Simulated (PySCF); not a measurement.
CH6NSi (charge 1, multiplicity 1)

Computed with PySCF 2.14.0 with B3LYP-D3(BJ)/def2-TZVP. In this run the bonds changed from the drawn structure C[N+][SiH3].

The HOMO comes out as -13.79 eV. The LUMO is -7.99 eV and the HOMO–LUMO gap is 5.80 eV. The total energy comes out as -385.7690 Ha. The cost is around 24 core-seconds (rough).

```xyz
9

C      1.2022     0.3521    -0.0380
N     -0.0348    -0.2046     0.5460
Si    -1.5177    -0.3237    -0.1452
H      1.0073     0.7061    -1.0480
H      1.9678    -0.4216    -0.0693
H      1.5489     1.1834     0.5739
H      0.0872    -0.5470     1.4949
H     -1.6686     0.1751    -1.5119
H     -2.5923    -0.9200     0.6483
```
Charge +1, spin multiplicity 1.
